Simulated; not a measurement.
Values are calculated unless marked as measured or tabulated.
Problem. The mean radii <r> (bohr) of the occupied orbitals of an atom or ion are listed with their occupations. Code: a radial shooting solver on a logarithmic mesh with Libxc functionals. Model: Dirac Kohn-Sham, PBEsol, spin-unpolarised, spherical densities, point nucleus.

orbital  occ.      <r>
1s1/2       2  0.01528
2s1/2       2  0.06357
2p1/2       2  0.05197
2p3/2       4  0.06127
3s1/2       2   0.1653
3p1/2       2   0.1560
3p3/2       4   0.1729
3d3/2       4   0.1498
3d5/2       6   0.1549
4s1/2       2   0.3631
4p1/2       2   0.3633
4p3/2       4   0.3984
4d3/2       4   0.4000
4d5/2       6   0.4111
4f5/2       6   0.4148
4f7/2       8   0.4207
5s1/2       2   0.7883
5p1/2       2   0.8331
5p3/2       4   0.9177
5d3/2       4    1.084
5d5/2       6    1.117
6s1/2       1    1.777
6p1/2       1    1.984
7p1/2       1    3.989

Name the element and its charge. Open shells, if any, fill j = l - 1/2 first.

Solution. Z = 85, astatine, charge +4: At4+ in [Xe] 4f14 5d10 6s1 6p1 7p1. The 1s radius gives Z: for a bare nucleus <r> = (2 gamma + 1)/(2Z) with gamma = sqrt(1 - (Z/c)^2), 0.01511 bohr for Z = 85, and screening makes it slightly larger (0.01528 here). The occupations add up to 81, and the charge is Z minus that.

The run behind this took 0.2 s (wall time) on one thread (processor not recorded).
